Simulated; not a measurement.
`C[S][Sn][F]` + `NC(F)S` → `CSC(N)F` + `[F][Sn][SH]`  (substitution at a C–S bond)

Program: an electronic-structure code. Geometries: PBE0-D4/def2-TZVP. ΔE: electronic, gas phase. CCSD(T)/CBS adds triple-zeta CCSD(T) − MP2 to the extrapolated MP2 energy (def2 sets, frozen cores). DFT in def2-TZVPP. B3LYP here is the variant with VWN-RPA as its local correlation; programs differ in this. def2 core potentials past Kr. For Sn outer-core shells are correlated without core-valence functions, which leaves a few kJ/mol of doubt a bond. One conformer a species, not always the lowest.

```csv
level,ΔE (kJ/mol),difference from CCSD(T)/CBS
PBE0-D4,-21.7,1.5
B3LYP-D4,-20.5,2.7
ωB97X-V,-25.8,-2.6
ωB97M-V,-25.6,-2.4
B2PLYP,-22.6,0.6
PBE,-20.5,2.7
r2SCAN,-22.7,0.5
HF/def2-TZVPP,-25.4,-2.2
MP2/def2-TZVPP,-24.2,-1.0
SCS-MP2/def2-TZVPP,-24.2,-1.0
CCSD(T)/def2-TZVPP,-23.1,0.1
MP2/def2-QZVPP,-24.3,-1.1
SCS-MP2/def2-QZVPP,-24.3,-1.1
HF/CBS(def2),-25.6,-2.4
MP2/CBS(def2),-24.3,-1.1
CCSD/CBS(def2),-24.3,-1.1
CCSD(T)/CBS,-23.2,0
```

Largest T1 diagnostic among the species: 0.016.

CCSD(T)/CBS has its own doubt, a few kJ/mol and more with outer-core shells, so smaller differences from it don't rank the levels.

Wall-clock times of runs on species here (4 to 11 atoms): PBE0-D4/def2-TZVPP single point (4 runs), 0.5 to 3.9 s each; PBE0-D4/def2-TZVP vibrational analysis (3 runs), 10 s to 2.3 min each. They ran on 2 to 4 threads of various AMD EPYC, Arm Neoverse and Intel Xeon processors (where recorded). Some hosts were shared with other jobs. The program was a development build.
